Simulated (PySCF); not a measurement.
Al2H6O2, neutral, multiplicity 1.

```xyz
10

Al     0.0000     0.0000     1.4443
Al     0.0000     0.0000    -1.4443
O      0.0000     1.1915     0.0000
H      0.0000     2.1558     0.0000
H      1.3840     0.0000     2.2187
H     -1.3840     0.0000     2.2187
O      0.0000    -1.1915     0.0000
H      0.0000    -2.1558     0.0000
H      1.3840     0.0000    -2.2187
H     -1.3840     0.0000    -2.2187
```

Geometry: TPSSh-D3(BJ)/def2-SVP. A frequency run showed that this geometry is not a minimum. The isomer is the one that the SMILES or the coordinates give; other isomers of the formula were not compared.

Method: PySCF with HF/pcSseg-1. Non-relativistic, no solvent.

Task: Give the absolute GIAO shielding of each atom: isotropic value and principal components (ppm). (The exact figures need the calculation; the answer reports its results.)

Result: 
| atom | σ(iso) | σ11 | σ22 | σ33 | span |
|---|---|---|---|---|---|
| Al1 | 474.4 | 423.4 | 444.5 | 555.2 | 131.7 |
| Al2 | 474.4 | 423.4 | 444.5 | 555.2 | 131.7 |
| O3 | 319.5 | 274.9 | 308.7 | 374.9 | 100.0 |
| H4 | 29.5 | 20.8 | 22.1 | 45.5 | 24.7 |
| H5 | 27.7 | 24.9 | 25.2 | 33.0 | 8.1 |
| H6 | 27.7 | 24.9 | 25.2 | 33.0 | 8.1 |
| O7 | 319.5 | 274.9 | 308.7 | 374.9 | 100.0 |
| H8 | 29.5 | 20.8 | 22.1 | 45.5 | 24.7 |
| H9 | 27.7 | 24.9 | 25.2 | 33.0 | 8.1 |
| H10 | 27.7 | 24.9 | 25.2 | 33.0 | 8.1 |
